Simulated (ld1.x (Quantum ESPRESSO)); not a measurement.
Configuration tests for Co (PAW)

```
Element                 : Co
Generator               : ld1.x (Quantum ESPRESSO) 7.5
Type                    : PAW
Functional              : PBE
Relativity              : scalar-relativistic
Frozen core             : [Ne]
Valence charge          : 17
Reference configuration : 3s2 3p6 3d7 4s2 4p0
Partial waves           : 3s (bound): rcut 1.05, rcutus 1.25 bohr; 4s (bound): rcut 1.05, rcutus 1.25 bohr; 3p (bound): rcut 1.15, rcutus 1.30 bohr; 4p (bound, empty): rcut 1.15, rcutus 1.30 bohr; 3d (bound): rcut 1.25, rcutus 1.65 bohr; 3d channel at -0.05 Ry: rcut 1.25, rcutus 1.65 bohr
Local potential         : all-electron potential smoothed inside 1.15 bohr (lloc = -1)
Core correction         : Bessel-smoothed model core, default radius (core density twice the valence density)
Augmentation charge     : BESSEL, radius 0.95 bohr
```

Energies are relative to the spin-unpolarised reference configuration 3s2 3p6 3d7 4s2 4p0; without spin polarisation the order of configurations can differ from experiment.

Its overlap operator is not positive definite in a basis up to 400 Ry (lowest eigenvalue p -0.34), so the file is unfit for use: the generalised eigenproblem breaks down once the basis is large enough, and its test numbers describe a broken file.

| valence configuration | charge | ΔE all-electron (eV) | error AE − PS (meV) |
| --- | --- | --- | --- |
| 3s2 3p6 3d7 4s1 4p0 | +1 | 9.030 | -1.0 |
| 3s2 3p6 3d7 4s0 4p0 | +2 | 25.816 | -3.2 |
| 3s2 3p6 3d6 4s0 4p0 | +3 | 61.686 | +3.9 |
| 3s2 3p6 3d8 4s0 4p0 | +1 | 6.471 | -2.3 |
| 3s2 3p6 3d7 4s0 4p2 | 0 | 8.979 | +0.4 |
| 3s1 3p6 3d7 4s2 4p0 | +1 | 110.503 | -28 |
| 3s2 3p6 3d8 4s1 4p0 | 0 | -1.203 | -0.1 |

The ghost test of this file was not conclusive.

Timing: the run behind this took 5.1 s of wall time on one thread (processor not recorded).
